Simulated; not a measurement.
Exchange energies: the exact (Fock) value of the Kohn-Sham orbitals and density-functional approximations, as 100 (|E| - |E exact|)/|E exact|, negative where the magnitude is too small. Species: P [Ne] 3s2 3p3; Eu [Xe] 4f7 6s2; Al10+ [He] 2s1; Sb [Kr] 4d10 5s2 5p3; Th4+ [Rn]. All-electron calculation, non-relativistic Kohn-Sham, exchange-only PBE, spin-polarised, spherical densities, point nucleus. Program: a radial shooting solver on a logarithmic mesh with Libxc functionals. Every spin shell is full or empty, so the densities are truly spherical. Functionals are evaluated on that one density, not self-consistently.

functional              P        Eu     Al10+        Sb      Th4+
exact (hartree)  -22.5812  -230.241  -8.99780  -163.701  -414.688
LDA                 -8.07     -4.20    -13.22     -4.82     -3.66
B88                 +0.02     +0.20     -0.37     +0.02     +0.02
RPBE                +0.08     -0.08     +0.22     -0.24     -0.27
OPTX                +0.04     +1.69     -0.22     +1.24     +1.97
WC                  -1.60     -0.59     -3.34     -0.86     -0.64
SOGGA               -3.55     -1.90     -5.78     -2.27     -1.77
G96                 +0.08     +0.55     -0.15     +0.34     +0.43
EV93                +1.36     -0.27     +4.19     -0.32     -0.59
APBE                +0.65     +0.43     +0.19     +0.30     +0.18
revTPSS             -0.41     -0.79     +0.22     -0.93     -0.94
MS2                 +0.15     -0.50     +0.36     -0.60     -0.71

Time and hardware: 5 timed runs behind this took 0.06 to 0.27 s of wall time each (median 0.2 s), on one thread (processor not recorded).
